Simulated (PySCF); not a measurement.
SSn (SMILES [S]=[Sn]), singlet, geometry from GFN2-xTB (such geometries of metal compounds can be far from the true shape) (all electrons, no relativity).

The PySCF input:
```python
from pyscf import gto, scf, dft

mol = gto.Mole()
mol.atom = '''
    Sn   -0.000000   -0.000000   -0.541068
    S     0.000000    0.000000    1.690837
'''
mol.basis = '3-21g'
mol.charge = 0
mol.spin = 0
mol.verbose = 4
mol.build()

mf = dft.RKS(mol)
mf.xc = 'pbe0'
mf.kernel()
mf.analyze()
```

Problem. What does this run give for the HOMO-LUMO gap, total energy, HOMO energy?

Solution. 
The HOMO-LUMO gap comes out as 4.75 eV and the total energy is -6394.5555 Eh. The HOMO energy comes out as -7.38 eV.
